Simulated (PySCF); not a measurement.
# [Re(Cp)(CO)2]2+: one run

[Re(Cp)(CO)2]2+ (singlet). PySCF 2.14.0, RKS r2SCAN, Re def2-SVP with ECP60, C def2-SVP, H def2-SVP, O def2-SVP; non-relativistic Hamiltonian with scalar-relativistic core potentials where named; density fitting; no spin-orbit coupling. Purpose: multiplicity 1 at the relaxed geometry.

```python
mol = gto.M(atom='''
Re     0.00000    -0.21666    -0.14971
C      0.00000     1.13558     1.57100
C     -1.18214     0.31139     1.74901
C     -0.72688    -1.01137     1.94181
C      0.72688    -1.01137     1.94181
C      1.18214     0.31139     1.74901
H      0.00000     2.21869     1.38627
H     -2.22175     0.65336     1.73663
H     -1.36080    -1.89938     2.05171
H      1.36080    -1.89938     2.05171
H      2.22175     0.65336     1.73663
C      1.48062     0.09602    -1.55112
O      2.33722     0.28118    -2.26257
C     -1.48062     0.09602    -1.55112
O     -2.33722     0.28118    -2.26257''',
    basis={'Re': 'def2-SVP', 'C': 'def2-SVP', 'H': 'def2-SVP', 'O': 'def2-SVP'},
    ecp={'Re': 'def2-SVP'},
    charge=2, spin=0)
mf = dft.RKS(mol, xc='R2SCAN')
mf.grids.atom_grid = (50, 194)
mf = mf.density_fit()  # fitting sets: Re def2-universal-JKFIT, C def2-universal-JKFIT, H def2-universal-JKFIT, O def2-universal-JKFIT
mf.conv_tol = 1e-08; mf.max_cycle = 55
mf.kernel(dm0)  # dm0: free metal ions and neutral atoms
```

Run from Python with OMP_NUM_THREADS=4; the lines above give its settings. Where DIIS fails, smearing, a level shift and second-order steps follow.
It took 10 s on 4 threads of Arm Neoverse V2, with other jobs on the host.

(1) Where do the frontier levels lie, over both spins?

(2) What are the Mulliken charges and spins?

(3) How does its energy compare with the relaxed triplet of charge +2 in vacuum?

## Answers

(1) HOMO -16.65 eV, LUMO -16.41 eV. The gap is small, and the closed shell wasn't tested for a lower spin-broken solution.

(2) 
| atom | charge (e) | spin (e) |
| --- | --- | --- |
| Re1 | 0.600 | 0.000 |
| C2 | -0.125 | 0.000 |
| C3 | 0.082 | 0.000 |
| C4 | 0.015 | 0.000 |
| C5 | 0.015 | 0.000 |
| C6 | 0.082 | 0.000 |
| H7 | 0.194 | 0.000 |
| H8 | 0.172 | 0.000 |
| H9 | 0.179 | 0.000 |
| H10 | 0.179 | 0.000 |
| H11 | 0.172 | 0.000 |
| C12 | 0.083 | 0.000 |
| O13 | 0.135 | 0.000 |
| C14 | 0.083 | 0.000 |
| O15 | 0.135 | 0.000 |

(3) It lies 1.247 eV higher.
